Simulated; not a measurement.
Results at the PBE0-D4/def2-TZVP geometry: HOMO–LUMO gap (ωB97M-V/def2-TZVPP) 10.99 eV; LUMO energy (B3LYP/def2-TZVPP) -0.81 eV; size of the dipole moment (PBE/def2-TZVPP) 0.00 D.

Question: Which molecule gave them?
A. `[OH+]1[AlH2-][OH+][AlH2-]1`
B. `[CH3][In-]1([CH3])[Br+][In-]([CH3])([CH3])[Br+]1`
C. `[F][In@-]1([Cl])[Cl+][In@-]([F])([Cl])[Cl+]1`
D. `[F][Al@H-]1[OH+][Al@@H-]([F])[OH+]1`

Answer: A. The others give `[CH3][In-]1([CH3])[Br+][In-]([CH3])([CH3])[Br+]1`: 10.37, -0.63, 0.02; `[F][In@-]1([Cl])[Cl+][In@-]([F])([Cl])[Cl+]1`: 10.88, -3.46, 0.03; `[F][Al@H-]1[OH+][Al@@H-]([F])[OH+]1`: 12.49, -0.56, 1.76.

B3LYP here is the variant with VWN-RPA as its local correlation; programs differ in this.

Wall times of runs on species here: PBE0-D4/def2-TZVP vibrational analysis (3 runs), 66 s to 2.7 min each. They ran on 2 to 4 threads of various AMD EPYC and Arm Neoverse processors, plus one NVIDIA H100 GPU for one of the runs. Shared hosts and GPUs; development build.
